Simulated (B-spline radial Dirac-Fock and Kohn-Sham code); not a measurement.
**Magnetic form factor of the 5d shell of Hs³⁵⁺**

System: Hs³⁵⁺, configuration [Xe] 4f14 5d5 (predicted ground configuration).

Input of the calculation (task.json; shells as n, l, electrons):

```json
{"items": [{
  "Z": 108,
  "q": 35,
  "cfg": [[1, 0, 2], [2, 0, 2], [2, 1, 6], [3, 0, 2], [3, 1, 6], [3, 2, 10], [4, 0, 2], [4, 1, 6], [4, 2, 10], [4, 3, 14], [5, 0, 2], [5, 1, 6], [5, 2, 5]],
  "A": 269,
  "rrms": 5.9666,
  "do": ["scatter"],
  "s": [0.0, 0.1, 0.12, 0.15, 0.18, 0.22, 0.27, 0.34, 0.41, 0.5, 0.62, 0.76, 0.93, 1.14, 1.39, 1.71, 2.09, 2.56, 3.13, 3.84, 4.7, 5.76, 7.06],
  "pz": [0, 0.1, 0.14, 0.19, 0.26, 0.36, 0.5, 0.69, 0.95, 1.3, 1.8, 2.5, 3.5, 4.8, 6.6, 9.1, 13.0, 17.0, 24.0, 33.0, 45.0],
  "hv_scatter": [1000, 2000, 5000, 8047.8, 17479.3, 30000, 200000, 500000]
}]}
```

Command: `python xray_run.py task.json out`

Calculated with a radial B-spline solver, using configuration-average Dirac-Fock orbitals. ⟨j_K⟩ is the integral of the 5d radial density with the spherical Bessel function j_K(4πsr), s = sin θ/λ.

```tsv
s (Å⁻¹)	⟨j0⟩	⟨j2⟩	⟨j4⟩
0	1.0000	0.0000	0.0000
0.1	0.9742	0.0103	0.0000
0.12	0.9630	0.0147	0.0001
0.15	0.9426	0.0227	0.0002
0.18	0.9183	0.0322	0.0004
0.22	0.8800	0.0469	0.0008
0.27	0.8239	0.0680	0.0017
0.34	0.7332	0.1010	0.0042
0.41	0.6328	0.1353	0.0083
0.5	0.4983	0.1770	0.0165
0.62	0.3262	0.2203	0.0332
0.76	0.1600	0.2435	0.0593
0.93	0.0297	0.2285	0.0942
1.14	-0.0269	0.1631	0.1272
1.39	-0.0037	0.0702	0.1340
```

Radial moments of the shell: ⟨r²⟩ = 0.3545, ⟨r⁴⟩ = 0.1739, ⟨r⁶⟩ = 0.1075 in powers of bohr.
